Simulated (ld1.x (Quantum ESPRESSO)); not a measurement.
# Cd (Z = 48): excitation energies, all-electron against TM

* Element: cadmium (Cd)
* Generator: ld1.x (Quantum ESPRESSO) 7.5
* Type: norm-conserving Troullier–Martins (Kleinman–Bylander form)
* Functional: PBE
* Relativity: fully relativistic
* Frozen core: [Kr]
* Valence charge: 12
* Reference configuration: 4d10 5s2 5p0
* Partial waves: 5s (bound): rc 2.50 bohr; 5p (bound, empty): rc 3.10 bohr; 4d (bound): rc 1.45 bohr
* Local potential: the d channel
* Core correction: none

Open shells are filled in proportion to 2j + 1 (rel_dist='average').

Energies are relative to the spin-unpolarised reference configuration 4d10 5s2 5p0; without spin polarisation the order of configurations can differ from experiment. The d channel is local and has no spin–orbit splitting in the pseudo-atom.

| valence configuration | charge | ΔE all-electron (eV) | error AE − PS (meV) |
| --- | --- | --- | --- |
| 4d10 5s1 5p0 | +1 | 9.273 | +4.7 |
| 4d10 5s0 5p0 | +2 | 26.401 | +32 |
| 4d9 5s0 5p0 | +3 | 64.407 | +97 |
| 4d10 5s0 5p1 | +1 | 15.042 | +14 |
| 4d10 5s0 5p2 | 0 | 9.655 | +8.9 |
| 4d10 5s1 5p1 | 0 | 4.659 | +2.0 |
| 4d8 5s0 5p0 | +4 | 118.464 | +1.1 |

These tests converged, but a pseudo level misses the all-electron one widely, so the file describes the atom poorly there or has found another state: 4d9 5s0 5p0: empty 5p by 7.2 eV.

Note: ghost states, extra bound levels that the all-electron valence spectrum of the same l lacks: s at -141.6 eV, p3/2 at -46.6 eV, p1/2 at -40.8 eV. A true bound ghost makes a file unfit for plane-wave use. The potential misses its own reference levels by up to 0.4 eV.

The run behind this took 2.3 s of wall time on one thread (processor not recorded).
